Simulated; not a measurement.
`C[Si](F)(Cl)C#N` + `O=C=NBCl` → `C[Si](F)(Cl)N=C=O` + `N#CBCl`  (redistribution)

Program: an electronic-structure code. Geometries: PBE0-D4/def2-TZVP. ΔE: electronic, gas phase. CCSD(T)/CBS adds triple-zeta CCSD(T) − MP2 to the extrapolated MP2 energy (def2 sets, frozen cores). Functionals use def2-TZVPP. One conformer a species, not always the lowest.

`C[Si](F)(Cl)C#N`:

Cartesian coordinates in Å:
```
C -0.707 -0.155 -1.046
Si 0.015 0.432 0.533
F 0.430 1.957 0.444
Cl -1.245 0.197 2.102
C 1.560 -0.494 0.935
N 2.512 -1.106 1.146
H 0.005 -0.012 -1.862
H -0.952 -1.217 -0.978
H -1.620 0.399 -1.274
```

`O=C=NBCl`:

```xyz
6

O    -2.078    1.445   -0.711
C    -1.212    0.845   -0.229
N    -0.349    0.247    0.355
B     0.802   -0.558    0.356
Cl    1.535   -1.075   -1.148
H     1.302   -0.903    1.377
```

`C[Si](F)(Cl)N=C=O`:

```xyz
10

C     0.045   -0.933    1.338
Si    0.534    0.347    0.120
F     0.825    1.721    0.856
Cl    2.237   -0.173   -0.871
N    -0.703    0.629   -1.004
C    -1.143    0.882   -2.089
O    -1.620    1.119   -3.120
H     0.837   -1.085    2.074
H    -0.864   -0.624    1.861
H    -0.149   -1.883    0.836
```

`N#CBCl`:

```xyz
5

N    -0.866   -1.720   -0.914
C    -0.411   -0.770   -0.447
B     0.179    0.511    0.144
Cl    1.072    0.424    1.615
H     0.026    1.555   -0.399
```

(1) Is it downhill or uphill in electronic energy at CCSD(T)/CBS, and by how much? (An estimate is asked.)

(2) What do these levels give: B97M-V, BHLYP-D4, PBE-QIDH, CAM-B3LYP, CCSD(T)/def2-SVP, MP2/def2-TZVPP? (Estimate.)

Largest T1 diagnostic among the species: 0.016.

## Answers

(1) The program gave: Downhill: ΔE = -3.3 kJ/mol.

(2) The program gave: B97M-V -3.8, BHLYP-D4 -5.4, PBE-QIDH -2.7, CAM-B3LYP -2.1, CCSD(T)/def2-SVP 6.4, MP2/def2-TZVPP -2.1 kJ/mol.

At CCSD(T), def2-SVP lies +9.7 kJ/mol from the extrapolated value and def2-TZVPP +0.4 kJ/mol. Leaving LDA and LC-ωPBE aside and taking each functional with its dispersion term where it has one, the values, not all of them listed here, spread over 7.8 kJ/mol, from BHLYP-D4 to PBE-D4. From PBE to PBE0 (25 % exact exchange), in def2-TZVPP and without D4, ΔE moves by −3.3 kJ/mol.

Wall times of runs on species here (5 to 10 atoms): PBE-D4/def2-TZVPP single point (4 runs), 1.1 to 6.5 s each on 2 threads, plus one NVIDIA H100 GPU for one of the runs; CCSD(T)/def2-SVP single point (4 runs), 0.7 to 9 s each on 2 threads, plus one NVIDIA H100 GPU for one of the runs; B97M-V/def2-TZVPP single point (4 runs), 2.8 to 12 s each on 2 threads, plus one NVIDIA H100 GPU for one of the runs; PBE0-D4/def2-TZVP vibrational analysis (4 runs), 28 s to 2.5 min each on 2 threads, plus one NVIDIA H100 GPU for 2 of the runs. The processor was AMD EPYC 7R13 (where recorded). Some hosts and some GPUs were shared with other jobs. The program was a development build.
